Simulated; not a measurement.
Someone proposes this structure and relaxes it. CHCl, start shape: linear.

```xyz
3

C      0.0000     0.0000     0.2299
H      0.0000     0.0000     1.2696
Cl     0.0000     0.0000    -1.4995
```
Charge 0, spin multiplicity 1.

Method: PBE0-D3(BJ)/def2-TZVP, restricted.

After 6 energy evaluations the energy has fallen by 8.15 kcal/mol and the intended bonds are there, in a shape that is linear. The end point (C∞v): first-order saddle, 1318i cm⁻¹. The lowest imaginary mode moves mainly H2. The symmetry of the start probably held the run here.
Pushed off the saddle, the structure relaxes by a further 48.0 kcal/mol and now the bonds are those of the previous point, in a shape that is bent, 102° (now against before: C–Cl 1.68 against 1.58 Å; C–H 1.11 against 1.07 Å; sorted bond angles differing by up to 78°). The end point (Cs): minimum.

Final geometry:
Distances (Å): C1–H2 1.112, C1–Cl3 1.682; angles (°): H2–C1–Cl3 102.3.

The multiplicity was held at 1; other spin states were not compared, and one may lie lower. At the first point: This linear structure has bending modes that are not degenerate, as happens for one component of a Π or Δ state; one real determinant describes such a state only in part, and the triplet of the same configuration is expected lower. Bonds are judged by distance (1.2 times the sum of covalent radii, 1.32 for bridging hydrogen, 1.5 where pieces are held stiffly; atoms across a flat four-ring of two O, N, S or halogen bridges, and doubly bridged s-block atoms, are not joined).
